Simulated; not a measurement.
H4SSiTe, SMILES `S[SiH2][TeH]`. The species carries charge 0 and has multiplicity 1. Te takes the def2 core potential.

Cartesian coordinates in Å:
```
S 1.1268 0.9858 1.5472
Si -0.4070 0.3531 0.2084
Te 0.6280 -0.4604 -1.9124
H 1.7619 -0.1989 1.5493
H -1.2453 -0.7417 0.7568
H -1.2322 1.5700 0.0192
H -0.6321 -1.5079 -2.1684
```

**Question.** What are the harmonic wavenumbers in cm⁻¹ at PBE0-D4/def2-TZVP (finite differences of forces, unscaled)? (Estimate.)

**Answer.** The calculation gave: 77, 129, 240, 339, 466, 517, 566, 625, 759, 842, 935, 2150, 2225, 2242, 2707.

**Question.** Is this a minimum?

**Answer.** Yes, all 15 modes are real.

**Question.** Give the ideal-gas thermochemistry at 298.15 K and 1 bar (rigid rotor, harmonic oscillator; point group C1, symmetry number 1).

**Answer.** Zero-point energy 88.6 kJ/mol; H(298) − E = 107.3 kJ/mol; entropy 343.6 J/(mol·K), of which translation 174.4, rotation 115.7, vibration 53.4; G(298) − E = 4.8 kJ/mol. Modes under 100 cm⁻¹ are hindered rotations or soft bends, so the harmonic entropy is rough.

Wall times of runs on this molecule (7 atoms): PBE0-D4/def2-TZVP relaxation, 40 s; PBE0-D4/def2-TZVP vibrational analysis, 1.9 min. They ran on 2 threads of Arm Neoverse V1. The hosts were shared, so the times are rough. The program was a development build.
